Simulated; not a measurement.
## Two structures, one formula

The two ends of one reaction step of CH5BFNS, singlet (PBE0-D4/def2-TZVP).

A:

```tsv
atom	x (Å)	y (Å)	z (Å)
B1	-0.3680	0.0156	-0.9013
S2	0.0808	-0.3716	-2.6309
N3	0.5434	-0.1789	0.1337
C4	0.3013	0.0910	1.5325
H5	1.4587	-0.5371	-0.0808
F6	-1.5912	0.4918	-0.6323
H7	-1.1070	-0.0096	-3.1370
H8	0.4002	-0.8144	2.1387
H9	-0.7122	0.4703	1.6553
H10	0.9942	0.8429	1.9220
```

B:

```xyz
10
angstrom
B -1.6670 0.5051 0.0218
S 0.4599 -0.9987 -2.0931
N -0.6891 0.3437 0.7582
C 0.4091 0.1153 1.6030
H 0.9633 0.2048 -1.7860
F -2.6998 0.6963 -0.7389
H 1.0676 -1.0181 -3.2903
H 1.1006 -0.6120 1.1652
H 0.0879 -0.2751 2.5736
H 0.9676 1.0387 1.7865
```

Basis: def2-TZVPP; cores frozen in the correlated methods. B3LYP uses VWN-RPA correlation.

**Question.** Which structure is lower at CCSD(T), and by how much? (Judge from chemistry; the value comes from the calculation.)

**Answer.** Computed: A, by 56.34 kcal/mol (electronic energy, against the other). By their contacts, A is CH₅BFNS ([CH3][NH][B]([F])[SH]) and B is a complex of CH₃BFN ([CH3][N][B][F]) + H₂S.

All methods give the same order:

| method | E(B) − E(A) (kcal/mol) |
| --- | --- |
| SPW92 | 61.40 |
| PBE-D4 | 55.53 |
| BLYP-D4 | 50.11 |
| r2SCAN-D4 | 58.48 |
| B97M-V | 56.68 |
| PBE0-D4 | 58.94 |
| B3LYP-D4 | 53.49 |
| r2SCAN0-D4 | 60.39 |
| BHLYP-D4 | 57.21 |
| CAM-B3LYP-D4 | 55.72 |
| wB97X-V | 58.57 |
| wB97M-V | 56.59 |
| B2PLYP | 54.22 |
| PBE-QIDH | 60.17 |
| RPA on PBE | 55.13 |
| HF | 56.16 |
| MP2 | 56.05 |
| CCSD | 56.46 |
| CCSD(T) | 56.34 |

T1 diagnostic: at most 0.012.

Labels in which every atom is bracketed show which atoms are joined, not bond orders.

For scale, one of the runs: CCSD(T)/def2-TZVPP, 236 basis functions, launched by `dft run in.yaml --threads 4 --pin off --events-out ev --progress --plain --max-ram 9574MiB`. Time: 100 s of wall clock on 4 CPU threads of an Arm Neoverse V1; the host was shared. Peak host memory: 4.5 GiB.
